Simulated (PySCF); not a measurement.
C$_{3}$H$_{7}$O, charge -1, singlet, geometry from GFN2-xTB (a state made from the parent by changing its charge), with bond 9-3 at 2.0 times its length; PBE0/6-31G in PySCF.

Input for PySCF:
```python
from pyscf import gto, scf, dft

mol = gto.M(
    atom='''
C    -1.12756485   -0.86254640   -0.00779438
C    -0.07437412    0.29509857   -0.23654507
C     1.33993498   -0.41286726   -0.22263065
O    -0.18679928    1.30115493    0.57799842
H    -0.98941245   -1.28728552    0.98628130
H    -1.02648925   -1.65506640   -0.75421189
H    -2.13317199   -0.44792335   -0.06537123
H    -0.22350034    0.57876120   -1.35559147
H     1.71540642   -1.24427330    1.75688663
H     1.39943842   -1.21296341   -0.96542862
H     2.11188314    0.32569888   -0.43497280
''',
    basis='6-31g',
    charge=-1,
    verbose=4,
)

mf = dft.RKS(mol)
mf.xc = 'pbe0'
mf.diis_space = 2
mf.kernel()
```

Output, abridged:

```
PySCF version 2.14.0

[INPUT] verbose = 4
[INPUT] num. atoms = 11
[INPUT] num. electrons = 34
[INPUT] charge = -1
[INPUT] spin (= nelec alpha-beta = 2S) = 0
[INPUT] symmetry False subgroup None
[INPUT] Mole.unit = angstrom
[INPUT] Symbol           X                Y                Z      unit          X                Y                Z       unit  Magmom
[...]
nuclear repulsion = 122.850850051459
number of shells = 34
number of NR pGTOs = 116
number of NR cGTOs = 50
basis = 6-31g
ecp = {}

******** <class 'pyscf.dft.rks.RKS'> ********
method = RKS
initial guess = minao
damping factor = 0
level_shift factor = 0
DIIS = <class 'pyscf.scf.diis.CDIIS'>
diis_start_cycle = 1
diis_space = 2
diis_damp = 0
SCF conv_tol = 1e-09
SCF conv_tol_grad = None
SCF max_cycles = 50
direct_scf = True
direct_scf_tol = 1e-13
XC library pyscf.dft.libxc version 7.1.2
    S. Lehtola, C. Steigemann, M. J. T. Oliveira, and M. A. L. Marques,  SoftwareX 7, 1–5 (2018)
XC functionals = pbe0
    C. Adamo and V. Barone,  J. Chem. Phys. 110, 6158 (1999)
    M. Ernzerhof and G. E. Scuseria,  J. Chem. Phys. 110, 5029 (1999)
radial grids:
    Treutler-Ahlrichs [JCP 102, 346 (1995); DOI:10.1063/1.469408] (M4) radial grids

becke partition: Becke, JCP 88, 2547 (1988); DOI:10.1063/1.454033
pruning grids: <function nwchem_prune>
grids dens level: 3
symmetrized grids: False
atomic radii adjust function: <function treutler_atomic_radii_adjust>
small_rho_cutoff = 0
Set gradient conv threshold to 3.16228e-05
Initial guess from minao.
tot grids = 125096
init E= -193.336648857768
[...]
cycle= 1 E= -193.055788514357  delta_E= 0.281  |g|= 0.979  |ddm|= 2.84
[...]
cycle= 2 E= -190.074810171147  delta_E= 2.98  |g|=  2.9  |ddm|= 10.2
[...]
cycle= 3 E= -193.180250144014  delta_E= -3.11  |g|= 0.574  |ddm|= 9.77
[...]
cycle= 4 E= -192.993510103733  delta_E= 0.187  |g|= 0.887  |ddm|= 1.47
[...]
cycle= 5 E= -192.488406693568  delta_E= 0.505  |g|= 1.52  |ddm|= 2.78
[...]
cycle= 6 E= -192.718743810435  delta_E= -0.23  |g|= 1.25  |ddm|= 3.19
[...]
cycle= 7 E= -192.715994175905  delta_E= 0.00275  |g|= 1.16  |ddm|= 2.29
[...]
cycle= 8 E= -191.212557236863  delta_E=  1.5  |g|= 2.37  |ddm|= 5.34
[...]
cycle= 9 E= -192.567852167071  delta_E= -1.36  |g|= 1.34  |ddm|= 5.34
[...]
cycle= 10 E= -192.396531389231  delta_E= 0.171  |g|= 1.55  |ddm|= 2.81
[...]
cycle= 11 E= -190.8375729218  delta_E= 1.56  |g|= 2.63  |ddm|= 6.51
[...]
cycle= 12 E= -192.259635888634  delta_E= -1.42  |g|=  1.6  |ddm|= 6.65
[...]
[...]
[...]
cycle= 20 E= -188.94048562497  delta_E= 3.18  |g|=  3.2  |ddm|= 12.8
[...]
cycle= 21 E= -191.988794802521  delta_E= -3.05  |g|=  1.8  |ddm|= 12.7
[...]
cycle= 22 E= -192.077415470094  delta_E= -0.0886  |g|= 1.89  |ddm|=  3.7
[...]
cycle= 23 E= -188.401964629289  delta_E= 3.68  |g|= 3.23  |ddm|= 14.1
[...]
cycle= 24 E= -191.941965815285  delta_E= -3.54  |g|= 1.84  |ddm|= 13.9
[...]
cycle= 25 E= -192.066731612038  delta_E= -0.125  |g|=  1.9  |ddm|= 3.71
[...]
cycle= 26 E= -187.998720904733  delta_E= 4.07  |g|= 3.27  |ddm|= 14.7
[...]
cycle= 27 E= -191.955316899  delta_E= -3.96  |g|= 1.84  |ddm|= 14.6
[...]
cycle= 28 E= -192.059188759946  delta_E= -0.104  |g|= 1.91  |ddm|= 3.68
[...]
cycle= 29 E= -187.883448053347  delta_E= 4.18  |g|=  3.3  |ddm|= 14.8
[...]
cycle= 30 E= -191.959606811668  delta_E= -4.08  |g|= 1.83  |ddm|= 14.6
[...]
cycle= 31 E= -192.054614812567  delta_E= -0.095  |g|= 1.91  |ddm|= 3.69
[...]
cycle= 32 E= -187.884002125253  delta_E= 4.17  |g|=  3.3  |ddm|= 14.8
[...]
cycle= 33 E= -191.954717101081  delta_E= -4.07  |g|= 1.83  |ddm|= 14.6
[...]
cycle= 34 E= -192.053089941893  delta_E= -0.0984  |g|= 1.91  |ddm|= 3.71
[...]
cycle= 35 E= -187.878427510337  delta_E= 4.17  |g|=  3.3  |ddm|= 14.8
[...]
cycle= 36 E= -191.954919926193  delta_E= -4.08  |g|= 1.83  |ddm|= 14.6
[...]
cycle= 37 E= -192.051979682431  delta_E= -0.0971  |g|= 1.91  |ddm|= 3.72
[...]
cycle= 38 E= -187.880427939467  delta_E= 4.17  |g|=  3.3  |ddm|= 14.8
[...]
cycle= 39 E= -191.954308729686  delta_E= -4.07  |g|= 1.84  |ddm|= 14.6
[...]
cycle= 40 E= -192.051362800885  delta_E= -0.0971  |g|= 1.92  |ddm|= 3.72
[...]
cycle= 41 E= -187.880162043922  delta_E= 4.17  |g|=  3.3  |ddm|= 14.8
[...]
cycle= 42 E= -191.954317064867  delta_E= -4.07  |g|= 1.84  |ddm|= 14.6
[...]
cycle= 43 E= -192.050919656696  delta_E= -0.0966  |g|= 1.92  |ddm|= 3.73
[...]
cycle= 44 E= -187.880448719248  delta_E= 4.17  |g|=  3.3  |ddm|= 14.8
[...]
cycle= 45 E= -191.954208089922  delta_E= -4.07  |g|= 1.84  |ddm|= 14.6
[...]
cycle= 46 E= -192.050631897256  delta_E= -0.0964  |g|= 1.92  |ddm|= 3.73
[...]
cycle= 47 E= -187.880317733007  delta_E= 4.17  |g|=  3.3  |ddm|= 14.8
[...]
cycle= 48 E= -191.954176931923  delta_E= -4.07  |g|= 1.84  |ddm|= 14.6
[...]
cycle= 49 E= -192.050433286668  delta_E= -0.0963  |g|= 1.92  |ddm|= 3.73
[...]
cycle= 50 E= -187.880230062739  delta_E= 4.17  |g|=  3.3  |ddm|= 14.8
SCF not converged.
SCF energy = -187.880230062739
```

The run did not converge; its last values are not results.
